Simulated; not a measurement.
Initial-state core-level shifts of the thorium ion Th+ when its valence configuration changes from [Rn] 6d1 7s2. Calculated with a radial shooting solver on a logarithmic mesh with Libxc functionals: scalar-relativistic Kohn-Sham, r2SCAN, spin-polarised, spherical densities, finite nucleus; open shells are filled with parallel spins first (spin-orbit coupling, left out, can overturn this in heavy ions); meta-GGA in the generalised Kohn-Sham scheme; Fermi nuclear charge, rms radius 5.7848 fm. Shifts are changes of the shell-averaged eigenvalues in eV (positive: less bound); the change of the density at the nucleus, which sets a Mossbauer isomer shift, is in e/bohr^3, on a base of 5.726e+06.

6d1 7s1 7p1: 2p -1.109; 3d -1.115; 5s -1.113; 6p -1.039; density at nucleus -168.1
6d1 7s1.5 7p0.5: 2p -0.622; 3d -0.625; 5s -0.623; 6p -0.584; density at nucleus -84.5
6d2 7s1: 2p +1.809; 3d +1.803; 5s +1.760; 6p +1.509; density at nucleus -179.2
6d3: 2p +3.411; 3d +3.402; 5s +3.323; 6p +2.866; density at nucleus -371.6
6d2 7s0.5 7p0.5: 2p +1.135; 3d +1.127; 5s +1.083; 6p +0.859; density at nucleus -271.8
6d1.5 7s1.5: 2p +0.873; 3d +0.870; 5s +0.848; 6p +0.714; density at nucleus -94.6
5f0.5 6d1 7s1.5: 2p +3.150; 3d +3.319; 5s +3.236; 6p +1.782; density at nucleus -144.2
7s2 7p1: 2p -3.005; 3d -3.002; 5s -2.940; 6p -2.522; density at nucleus +37.6
5f2 6d1: 2p +10.597; 3d +11.144; 5s +10.980; 6p +6.344; density at nucleus -482.5

Run times: 10 timed runs behind this needed 0.38 to 0.47 s of wall time each (median 0.42 s), on one thread (processor not recorded).
